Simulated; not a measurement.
Values are calculated unless marked as measured or tabulated.
Problem. At2+, configuration [Hg] 6p3. Level of theory: Dirac Kohn-Sham, exchange-only PBE, spin-unpolarised, spherical densities, point nucleus; open shells are shared between the two j in proportion to 2j + 1 (a radial shooting solver on a logarithmic mesh with Libxc functionals). Some entries of the table are withheld. Estimate them.

orbital  occ.  eigenvalue (hartree)  <1/r> (bohr^-1)
1s1/2       2             -3519.777            107.4
2s1/2       2             -638.0120            26.72
2p1/2       2                   (1)            26.64
2p3/2       4                   (2)            20.80
3s1/2       2             -156.1248            9.780
3p1/2       2             -145.0320            9.682
3p3/2       4             -123.4844            8.149
3d3/2       4             -105.4839            8.051
3d5/2       6             -100.9543            7.719
4s1/2       2             -37.25695            4.167
4p1/2       2             -32.39541            4.055
4p3/2       4             -27.01364            3.525
4d3/2       4             -19.15113            3.334
4d5/2       6             -18.14802            3.218
4f5/2       6              -7.90167            2.905
4f7/2       8              -7.66302            2.861
5s1/2       2              -7.48050            1.771
5p1/2       2              -5.74503            1.652
5p3/2       4              -4.64778            1.458
5d3/2       4              -2.18430              (3)
5d5/2       6              -2.03974              (4)
6s1/2       2              -1.32231           0.6869
6p1/2       1              -0.91060           0.5844
6p3/2       2              -0.77467           0.5153
7s1/2       0                   (5)           0.2850
6d3/2       0              -0.35945           0.3286
6d5/2       0              -0.35028           0.3197

Solution. 
(1) 2p1/2 eigenvalue (hartree): -613.4548
(2) 2p3/2 eigenvalue (hartree): -517.8732
(3) 5d3/2 <1/r> (bohr^-1): 1.199
(4) 5d5/2 <1/r> (bohr^-1): 1.156
(5) 7s1/2 eigenvalue (hartree): -0.40263

Time and hardware: the calculation behind this needed 0.33 s (wall time) on one thread (processor not recorded).
